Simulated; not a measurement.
A structure relaxed at r2SCAN-D4/def2-SVP, charge 1, singlet:

```xyz
5

Na   -0.375    0.666   -2.887
C     0.252   -0.447    1.923
C     0.582    0.402    0.778
C    -0.062    0.109   -0.457
C    -0.396   -0.731    0.643
```

Task: Give its formula and point group.

Result: the cluster NaC4⁺. Point group C2v (tolerance 0.1 Å).

Task: Summarise the bond lengths by kind (pairs closer than 1.2 times the sum of covalent radii, bridged metal pairs left out).

Result: 5 × C–C 1.42 to 1.50 Å; 1 × C–Na 2.51 Å.

The restricted singlet is unstable towards broken spin symmetry at other levels; at r2SCAN-D4/def2-SVP this wasn't settled. The structure comes from a short search, and lower isomers may exist.

Cost: the r2SCAN-D4/def2-SVP relaxation behind this (5 atoms in its input) needed 3.8 s on 4 threads of AMD EPYC 9R45. The host was shared with other jobs. The program was a development build.
